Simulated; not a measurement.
Reactions of C2H5BBrCl, SMILES `CCB(Cl)Br`.

Program: an electronic-structure code. Geometries: PBE0-D4/def2-TZVP. ΔE: electronic, gas phase. CBS: MP2 limit from def2 TZ/QZ plus the TZ coupled-cluster correction, frozen cores. This one scheme is used for every species. Functionals use def2-TZVPP. For Br, Ge, Mg outer-core shells are correlated without core-valence functions, which leaves a few kJ/mol of doubt a bond. Scalar relativity is left out up to krypton. One conformer a species, not always the lowest.

```tsv
reaction	MP2/CBS(def2) (kJ/mol)	ωB97M-V (kJ/mol)	CCSD(T)/CBS(def2) (kJ/mol)
`CCB(Cl)Br` + `[F][Ge][SH]` → `CCB(S)Cl` + `[F][Ge][Br]`	-29	-34	-30
`CCB(Cl)Br` + `CB(C)S` → `CCB(S)Br` + `CB(C)Cl`	-4	-3	-4
`CCB(Cl)Br` + `O[SiH]([SiH3])S` → `CO[SiH]([SiH3])S` + `CB(Cl)Br`	47	38	42
`CCB(Cl)Br` + `[Cl][Mg][Cl]` → `CCB(Cl)Cl` + `[Cl][Mg][Br]`	-14	-20	-16
`CCB(Cl)Br` + `O[Si](O)(F)F` → `CO[Si](O)(F)F` + `CB(Cl)Br`	56	46	50
`CCB(Cl)Br` + `C=C[Si](O)(O)O[SiH3]` → `CCB(O)Br` + `C=C[Si](O)(Cl)O[SiH3]`	-40	-44	-41
`CCB(Cl)Br` + `BN[SiH3]` → `BN([SiH3])CC` + `ClBBr`	78	77	74
`CCB(Cl)Br` + `OB(O)S` → `CCSB(O)O` + `ClBBr`	47	50	47
```

Largest T1 diagnostic: 0.015, for `[F][Ge][SH]`.

Wall times of runs on species here: PBE0-D4/def2-TZVP vibrational analysis (20 runs), 5.5 s to 10 min each. They ran on 2 to 4 threads of various AMD EPYC and Arm Neoverse processors (where recorded). Some shared hosts; development build.
